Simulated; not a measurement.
Reactions of digermane, Ge₂H₆.

Isolated molecules relaxed with PBE0-D4/def2-TZVP; ΔE leaves out vibrations. CCSD(T)/CBS adds triple-zeta CCSD(T) − MP2 to the extrapolated MP2 energy (def2 sets, frozen cores). DFT in def2-TZVPP. For Ge outer-core shells are correlated without core-valence functions, which leaves a few kJ/mol of doubt a bond. Scalar relativity is left out up to krypton. One conformer a species, not always the lowest.

```csv
reaction,CCSD/CBS(def2) (eV),ωB97X-V (eV)
digermane + `[SiH3][SiH2]S` → `[SiH3][SiH2][S][GeH3]` + GeH₄,-0.19,-0.21
digermane + `NB(O)Cl` → `NB(Cl)[O][GeH3]` + GeH₄,0.16,0.11
digermane + `O[SiH](F)F` → `F[SiH](F)[O][GeH3]` + GeH₄,-0.09,-0.14
digermane + `O[SiH2]S[SiH2][SiH3]` → `O[SiH2][S][GeH3]` + `[SiH3][SiH2][GeH3]`,0.22,0.21
digermane + `C#CSCO` → `OC[S][GeH3]` + `C#[C][GeH3]`,-0.60,-0.53
digermane + `F[CH2][GeH2][SH]` → `F[CH2][GeH2][GeH3]` + `[SH][GeH3]`,0.05,0.06
digermane + `OC(O)F` → `OC(F)[O][GeH3]` + GeH₄,0.00,-0.07
digermane + `O=C1C[SiH]1[SiH2]O` → `[OH][GeH2][GeH3]` + `O=C1C[SiH]1[SiH3]`,0.68,0.63
```

(1) Give the CCSD(T)/CBS values in the same order. (An estimate is asked.)

Largest T1 diagnostic: 0.017, for `O=C1C[SiH]1[SiH3]`.

Answers

(1) The calculation gave: -0.21, 0.15, -0.08, 0.22, -0.58, 0.06, 0.00, 0.66 eV.

Wall times of runs on species here (5 to 13 atoms): PBE0-D4/def2-TZVPP single point (22 runs), 0.7 to 6.5 s each; PBE0-D4/def2-TZVP vibrational analysis (14 runs), 17 s to 3.6 min each. They ran on 2 to 4 threads of various AMD EPYC and Arm Neoverse processors (where recorded). Some hosts were shared, and the program was a development build.
